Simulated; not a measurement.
Species: Tl3+. Configuration: [Xe] 4f14 5d10. All-electron calculation, Dirac Kohn-Sham, PBE, spin-unpolarised, spherical densities, finite nucleus; Fermi nuclear charge, rms radius 5.4759 fm. Program: a radial shooting solver on a logarithmic mesh with Libxc functionals.

Normalised radial functions P(r) = r R(r) (large component), r in bohr:

```
   r/bohr * 4f5/2 (the largest magnitude, 1.51, reaches the edge; | marks zero)
  0.00292 *
 0.003895 *
 0.005153 *
 0.006818 *
 0.009094 *
  0.01203 *
  0.01592 *
  0.02123 *
   0.0281 *
  0.03717 |*
  0.04958 | *
   0.0656 |  *
   0.0868 |      *
   0.1158 |              *
   0.1532 |                        *
   0.2027 |                                     *
   0.2703 |                                                 *
   0.3577 |                                                      *
   0.4732 |                                                 *
   0.6312 |                                   *
   0.8351 |                    *
    1.105 |         *
    1.474 |  *
     1.95 |*
     2.58 *
    3.441 *
    4.553 *
```

4f5/2: eigenvalue -145.62 eV, 0 radial nodes, <r> = 0.464 bohr, 90 % of the charge inside 0.740 bohr.

Time and hardware: the run behind this took 0.17 s on one thread (processor not recorded).
